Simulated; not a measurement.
SnCl(OMe)3 (C3H9ClO3Sn). The state is a singlet with charge 0. Geometry PBE0-D4/def2-SVP, basis def2-TZVP.

```csv
atom,x (Å),y (Å),z (Å)
Sn1,0.014,0.004,0.014
Cl2,0.995,-0.546,2.072
O3,-0.899,1.729,0.182
C4,-0.245,2.845,0.737
H5,0.203,2.631,1.725
H6,-0.997,3.639,0.875
H7,0.547,3.240,0.076
O8,-1.276,-1.388,-0.473
C9,-2.255,-1.817,0.442
H10,-1.829,-2.114,1.418
H11,-2.753,-2.700,0.011
H12,-3.027,-1.047,0.622
O13,1.411,0.117,-1.356
C14,2.327,-0.937,-1.537
H15,2.848,-1.215,-0.602
H16,3.088,-0.598,-2.257
H17,1.848,-1.843,-1.949
```

```
run  HOMO (eV)  LUMO (eV)
  A      -6.98      -2.87
  B      -6.77      -3.40
  C      -9.70      -1.08
  D      -8.24      -2.11
  E      -6.63      -3.06
  F     -10.73       0.07
```

In the def2 sets Sn takes a core potential; there is no spin–orbit coupling.

Question: The runs used CAM-B3LYP, LDA (SPW92), PBE, PBE0, r2SCAN, ωB97X-V. Estimate which is which.

Answer: A r2SCAN (0 % exact exchange); B LDA (SPW92) (0 % exact exchange); C CAM-B3LYP (range-separated); D PBE0 (25 % exact exchange); E PBE (0 % exact exchange); F ωB97X-V (range-separated). Exact exchange lowers occupied and raises empty levels; among semilocal functionals meta-GGAs tend to open the gap a little, and such runs are hard to tell apart. The gap grows from 3.37 eV (LDA (SPW92)) to 10.80 eV (ωB97X-V).

Time and hardware: 6 timed runs behind this (inputs of 17 atoms) took 7.5 to 33 s of wall time each (median 15 s), on 4 threads of Intel Xeon at 2.5 GHz. For example: PBE0-D4/def2-TZVP single point, 16 s; wB97X-V/def2-TZVP single point, 33 s. This isn't a like-for-like benchmark. The hosts were shared, and the program was a development build.
